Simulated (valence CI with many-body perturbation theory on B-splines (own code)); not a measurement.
Questions on Lv110+

Computed by valence CI with perturbative core correlation (CI+MBPT): four valence electrons over a frozen Dirac-Fock core [He], radial functions for each j: 11 s, 11 p, 10 d, 8 f, 5 g, 2 h, with the one-electron correlation potential Σ1, the two-electron term Σ2, the three-electron term Σ3, Breit, model QED; selected CI, second order for the rest, scaled by the run's own slope (own B-spline code, finite nucleus).

The last digits are not significant, and no measured levels were compared; by estimate large intervals hold to a few tenths of a per cent, small ones and those within an open d or f shell to about a per cent. Among the levels kept, up to 1700 cm⁻¹ of a level comes from second order outside the variational space, and about a tenth of that is noise between levels of different J, which matters for small intervals. The start configuration was taken from a lighter ion of the sequence.

Levels are named by their leading jj configuration (3d3/2^4 stands for four electrons in 3d with j = 3/2), which in mixed levels can hold well under half, so a name can repeat and another be missing.

Rates and lifetimes use the calculated energies. Strong lines usually hold to 10 to 20 %, long lifetimes can be off by a factor of two.

(1) What is the ground level?

(2) How well does LS coupling describe the low levels?

(3) Name the longest-lived excited levels whose lifetime is computed, and their main decay.

(4) What is the ionisation energy?

(5) Among levels below 382150 × 10³ cm⁻¹, which E1 lines absorb most strongly from the ground level?

Answers

(1) (2s^2 2p1/2^2) J=0, composition 67 % 2s2 2p2 3P + 33 % 2s2 2p2 1S.

(2) Among the lowest 20 levels the leading LS term, summed over configurations, holds 66 % on average. For single configurations the figures are 66 % in LS and 100 % in jj coupling. Terms mix most in the J = 1 level at 116370 × 10³ cm⁻¹, where the leading one holds 33 %.

(3) (2s 2p1/2^2 2p3/2) J=2 at 114940 × 10³ cm⁻¹ lives 5.08 ps, mostly by M2 to (2s^2 2p1/2^2) J=0; (2s^2 2p1/2 2p3/2) J=2 at 111050 × 10³ cm⁻¹ lives 1.81 ps, mostly by E2 to (2s^2 2p1/2^2) J=0.

(4) 58244 eV.

(5) to (2s^2 2p1/2 3d3/2) J=1 at 0.03224 nm, f = 0.694; to (2s 2p1/2^2 2p3/2) J=1 at 0.08593 nm, f = 0.653; to (2s 2p1/2^2 3p1/2) J=1 at 0.03575 nm, f = 0.278.

Timing: the run behind this took 72 s of wall time on one thread of Intel Xeon 6975P-C (Granite Rapids). The host was shared, so the time is rough.
